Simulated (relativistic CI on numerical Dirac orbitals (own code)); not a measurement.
**Sensitivity of the levels of Cn20+ to α and to the nuclear radius**

Calculated at this level of theory: Dirac-Coulomb-Breit CI, orbitals from a KLI potential per configuration, derivatives by finite differences, unscaled Slater integrals, QED left out (own radial code, finite nucleus).

Configuration list (outside the closed core [Rn]): 5f⁶, 5f⁵7s, 5f⁴7s². Levels of other configurations are missing.

With x = (α/α₀)² − 1 an excitation energy changes as ω = ω₀ + qx; K = 2q/ω₀ is the relative enhancement. Terms are leading LS components, so labels can repeat. The field-shift factor is F = δν/δ⟨r²⟩ for the transition from the lowest level.

Lowest level 5f⁶ ⁵D0.

```csv
Level,ω₀ (cm⁻¹),q (cm⁻¹),K,F (GHz/fm²)
5f⁶ ⁵D1,42989.1,52880,2.46,32.3
5f⁶ ⁷F2,67132.4,67920,2.02,43.7
5f⁶ ³H6,75472.8,50260,1.33,37.4
5f⁶ ⁷F3,79328.7,67530,1.7,45.9
5f⁶ ⁷F4,87691.6,68130,1.55,47.7
5f⁶ ⁵G5,90475.1,65010,1.44,46.9
5f⁶ ⁷F0,97988.9,102500,2.09,65.4
5f⁶ ³F2,109327.6,85610,1.57,59.9
5f⁶ ⁵G6,115169.3,104000,1.81,69.4
5f⁶ ⁷F3,117488.4,96450,1.64,66.3
5f⁶ ⁷F1,121026.2,110200,1.82,73.3
5f⁶ ⁷F4,125177.0,100300,1.6,69.6
5f⁶ ⁷F5,127939.0,102900,1.61,71.2
5f⁶ ⁵L7,128350.6,100000,1.56,70.1
5f⁶ ⁵D2,134780.3,106800,1.59,74.4
5f⁶ ³H5,136739.6,97040,1.42,70.3
5f⁶ ³M10,139252.4,98870,1.42,71.8
5f⁶ ⁵L8,140772.5,102000,1.45,73.4
5f⁶ ³F3,140976.8,104100,1.48,74.3
5f⁶ ⁵H4,142184.5,104400,1.47,74.7
5f⁶ ⁵G2,143835.3,102200,1.42,74
5f⁶ ⁵H6,146599.2,111000,1.51,78.6
5f⁶ ³M9,148709.1,104000,1.4,75.8
```

At this charge energies of transitions that change n are usually good to better than 1 %, and those within a shell (Δn = 0) to a few per cent. Terms inside the open d or f shell come out 10 to 20 % too wide with unscaled integrals.
